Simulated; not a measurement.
Task: All-electron calculation, scalar-relativistic Kohn-Sham, LDA (Slater exchange, Perdew-Wang correlation), spin-polarised, spherical densities, finite nucleus; open shells are filled with parallel spins first (spin-orbit coupling, left out, can overturn this in heavy ions); Fermi nuclear charge, rms radius of each element as measured or else 0.836 A^(1/3) + 0.57 fm. Program: a radial shooting solver on a logarithmic mesh with Libxc functionals. Response by self-consistent Sternheimer equations with the Hartree and adiabatic LDA kernel, the relativistic mass of each level held fixed and spin-orbit coupling left out. For heavy and open-shell atoms this level of theory can miss by tens of per cent. Estimate the static dipole polarisabilities of Rf+ ([Rn] 5f14 6d1 7s2) and Ne+ ([He] 2s2 2p5) and the C6 coefficients of the three pairs.

Result: alpha = 43.95 and 1.408 bohr^3; C6 = 459.1 (Rf+-Rf+), 27.62 (Rf+-Ne+), 2.476 (Ne+-Ne+) hartree bohr^6.

Time and hardware: of two timed runs behind this, the shorter took 2.8 s of wall time and the longer 3.7 s, on one thread (processor not recorded).
